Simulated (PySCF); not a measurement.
# Finite-field polarisability of Ar⁺ (argon, charge +1)

[Ne] 3s2 3p5, 2P determinant. Calculation: PySCF 2.14, in dyall-acv3z (19s12p6d4f, 113 functions); the non-relativistic Hamiltonian (point nucleus). Frozen: [Ne]. Energy changes in a uniform field (μhartree):

```tsv
axis	F (au)	HF	MP2	CCSD	CCSD(T)
x	0.0055	-100.664	-100.822	-100.469	-100.598
x	0.011	-402.686	-403.318	-401.908	-402.425
y	0.0054	-99.739	-100.591	-100.359	-100.559
y	0.0108	-399.016	-402.429	-401.498	-402.303
```

By symmetry the remaining axis equals y.

Derive α along x at CCSD(T) from the two fields.

With ΔE = −αF²/2 − γF⁴/24, α = −(16 ΔE(F) − ΔE(2F))/(6F²) = 6.651 bohr³.

And the mean polarisability at each level?

The components xx, yy, zz at CCSD(T) are 6.651, 6.897, 6.897, the third axis being equal by symmetry to one of the two computed. Means: HF 6.779, MP2 6.821, CCSD 6.803, CCSD(T) 6.815 bohr³.
